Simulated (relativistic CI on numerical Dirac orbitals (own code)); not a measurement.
Radial Dirac CI calculation of Rf24+.

Command:

```sh
python run_levels.py task.json out
```

Input:

```
atom Rf  Z=104  charge=24  electrons=80
nucleus A=267  rms_radius_fm=5.9532
hamiltonian dirac-coulomb  breit=on  qed=on  c_scale=1
orbitals kli  potential=per-configuration
slater_scale 1
correlation none
mixing on
grid step=0.0125 r_max=10.4
scf mixing=0.7 start=green max_iterations=150 tolerance=2e-08 node_fill=0.05
configurations
  [Xe] 4f14 5d10 5f 6s
  [Xe] 4f14 5d10 5f2
end
```

Output:

```
SCF 1: [Xe] 4f14 5d10 5f 6s
 iter      energy (Ha)   residual   last orbital (Ha)
    1    -38004.668473   8.33e+00    -35.00039
    2    -38485.226162   4.84e-01    -22.21358
    3    -38486.914411   1.42e-01    -21.37554
    4    -38486.972768   1.06e-02    -21.01337
    5    -38486.976157   1.64e-03    -21.02252
    6    -38486.976179   2.64e-04    -21.01783
    7    -38486.976130   9.86e-06    -21.01794
    8    -38486.976129   1.21e-06    -21.01793
    9    -38486.976128   5.10e-08    -21.01793
   10    -38486.976128   7.36e-09    -21.01793
SCF 2: [Xe] 4f14 5d10 5f2
 iter      energy (Ha)   residual   last orbital (Ha)
    1    -37995.296373   8.35e+00    -44.31037
    2    -38484.719576   4.82e-01    -22.08379
    3    -38486.560442   1.45e-01    -20.87682
    4    -38486.623311   1.09e-02    -20.32058
    5    -38486.626651   2.76e-03    -20.34047
    6    -38486.626486   4.00e-04    -20.33417
    7    -38486.626448   2.64e-05    -20.33341
    8    -38486.626449   6.70e-06    -20.33344
    9    -38486.626450   8.03e-08    -20.33346
   10    -38486.626450   3.21e-09    -20.33346
orbital energies (Ha): 5s -40.6629  5p1/2 -37.3946  5p3/2 -32.3785  5d3/2 -27.4584  5d5/2 -26.6456  5f5/2 -20.6977  5f7/2 -20.5002  6s -21.0179
configuration averages (Ha): Dirac-Coulomb, Breit, QED
  5f 6s                       -38486.976128   59.451760   42.807734
  5f2                         -38486.626450   59.430188   42.787595
levels: no., configuration, term, J, E (cm-1), weight
   1 5f 6s                  3F*  2                0.0  1.00
   2 5f 6s                  3F*  3             5075.7  0.74
   3 5f2                    3H   4            37024.9  0.83
   4 5f 6s                  3F*  4            38165.7  1.00
   5 5f 6s                  1F*  3            48470.0  0.74
   6 5f2                    3F   2            51438.1  0.77
   7 5f2                    3H   5            72543.6  1.00
   8 5f2                    1G   4            80765.4  0.45
   9 5f2                    3F   3            81277.6  1.00
  10 5f2                    3P   0            90947.8  0.83
  11 5f2                    3H   6            96033.7  0.69
  12 5f2                    3P   2           102866.9  0.45
  13 5f2                    3P   1           112963.0  1.00
  14 5f2                    3F   4           119736.9  0.58
lowest total energy -38384.833522 Ha
end: converged
```

Against the reference input this run has: SCF mixing 0.7. The reference run ends at -38384.833522 Ha with Breit and QED terms. The change (SCF mixing 0.7) leaves the energy and the levels as they were.

Levels that differ in their count of f electrons can be misplaced by tens of thousands of cm⁻¹.
